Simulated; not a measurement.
Neutral ytterbium, 70 electrons, occupied as [Xe] 4f14 6s1.5 5d0.5 (fractional occupations, a model configuration).

All-electron calculation, scalar-relativistic Kohn-Sham, r2SCAN, spin-polarised, spherical densities, finite nucleus; open shells are filled with parallel spins first (spin-orbit coupling, left out, can overturn this in heavy ions); meta-GGA in the generalised Kohn-Sham scheme; Fermi nuclear charge, rms radius 5.3108 fm. Program: a radial shooting solver on a logarithmic mesh with Libxc functionals.

Energy parts (hartree):
total: -14059.5389
kinetic: 15318.6820
electron-nucleus: -34608.0616
Hartree: 5523.1141
exchange-correlation: -293.2734

Orbitals (lengths in bohr, moments of r in powers of bohr; r(max) is where P^2 peaks):
1s up: occ. 1; eigenvalue (hartree) -2253.190; r(max) 0.01237; <1/r> 80.62
1s down: occ. 1; eigenvalue (hartree) -2253.190; r(max) 0.01237; <1/r> 80.62
2s up: occ. 1; eigenvalue (hartree) -382.6253; r(max) 0.07055; <1/r> 18.81
2s down: occ. 1; eigenvalue (hartree) -382.6250; r(max) 0.07055; <1/r> 18.81
2p up: occ. 3; eigenvalue (hartree) -337.1193; r(max) 0.05756; <1/r> 17.26
2p down: occ. 3; eigenvalue (hartree) -337.1190; r(max) 0.05756; <1/r> 17.26
3s up: occ. 1; eigenvalue (hartree) -86.56756; r(max) 0.1992; <1/r> 6.962
3s down: occ. 1; eigenvalue (hartree) -86.56806; r(max) 0.1992; <1/r> 6.962
3p up: occ. 3; eigenvalue (hartree) -72.78164; r(max) 0.1964; <1/r> 6.474
3p down: occ. 3; eigenvalue (hartree) -72.78211; r(max) 0.1964; <1/r> 6.474
3d up: occ. 5; eigenvalue (hartree) -55.97758; r(max) 0.1604; <1/r> 6.122
3d down: occ. 5; eigenvalue (hartree) -55.97778; r(max) 0.1604; <1/r> 6.122
4s up: occ. 1; eigenvalue (hartree) -17.20493; r(max) 0.4553; <1/r> 2.929
4s down: occ. 1; eigenvalue (hartree) -17.20558; r(max) 0.4553; <1/r> 2.929
4p up: occ. 3; eigenvalue (hartree) -12.66017; r(max) 0.4763; <1/r> 2.675
4p down: occ. 3; eigenvalue (hartree) -12.66081; r(max) 0.4763; <1/r> 2.675
4d up: occ. 5; eigenvalue (hartree) -6.64928; r(max) 0.4913; <1/r> 2.364
4d down: occ. 5; eigenvalue (hartree) -6.64978; r(max) 0.4913; <1/r> 2.364
4f up: occ. 7; eigenvalue (hartree) -0.10096; r(max) 0.4845; <1/r> 1.729
4f down: occ. 7; eigenvalue (hartree) -0.09975; r(max) 0.4844; <1/r> 1.734
5s up: occ. 1; eigenvalue (hartree) -2.06903; r(max) 1.073; <1/r> 1.092
5s down: occ. 1; eigenvalue (hartree) -2.06618; r(max) 1.073; <1/r> 1.093
5p up: occ. 3; eigenvalue (hartree) -1.03933; r(max) 1.233; <1/r> 0.8987
5p down: occ. 3; eigenvalue (hartree) -1.03359; r(max) 1.232; <1/r> 0.9018
5d up: occ. 0.5; eigenvalue (hartree) -0.02504; r(max) 2.157; <1/r> 0.3662
6s up: occ. 1; eigenvalue (hartree) -0.15813; r(max) 3.359; <1/r> 0.3126
6s down: occ. 0.5; eigenvalue (hartree) -0.12839; r(max) 3.427; <1/r> 0.3016

The highest occupied level is 5d up at -0.681 eV. Spin moment in Bohr magnetons: 1. Summed over all electrons, <r^2> = 75.26 bohr^2, which gives a Langevin (diamagnetic) susceptibility term of -59.6 x 10^-6 cm^3/mol.

Empty levels of this run are not shown, since the potential may be unsettled where no density lies.

The run behind this took 1 s (wall time) on one thread (processor not recorded).
